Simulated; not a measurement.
Final energies of [AlH2]+ ([AlH2+]) in kcal/mol relative to the state "singlet", each level at its own relaxed geometry (unnamed code in cc-pVTZ; correlated levels with the program's default frozen cores; open shells unrestricted; singlets unrestricted at HF, unrestricted at PBE0, restricted at MP2, restricted at CCSD(T), restricted at FCI). A star marks a level that ends at another structure (bonds, symmetry or shape) than FCI. A few starts can't show that the lowest structure is among them.

The multiplicity alone is fixed; the levels may sit in different spatial states of the open shells.

FCI started from a stationary point reached with frozen-core CCSD(T)/cc-pVTZ, and so inherits that basin.

The structure taken as zero, at frozen-core full CI/cc-pVTZ:

```xyz
3

Al     0.0000     0.0000    -0.0001
H      0.2449    -1.5303     0.0860
H     -0.2449     1.5303    -0.0859
```
Charge +1, spin multiplicity 1.

```csv
state,ends at FCI as,HF,PBE0,MP2,CCSD(T),FCI
triplet,"bonds of the start, bent, 62°, with the ligands H···H only 1.78 Å apart (C2v)",56.8*,64.1,69.6,69.8,69.7
singlet,"bonds of the start, linear (D∞h)",0.0,0.0,0.0,0.0,0.0
```

* triplet, HF: complex of AlH + H (closest contact Al···H 2.4 Å, total charge +1) (Cs).

Full CI is exact only within this basis and frozen core, and gives the lowest state of the symmetry of its starting determinant.
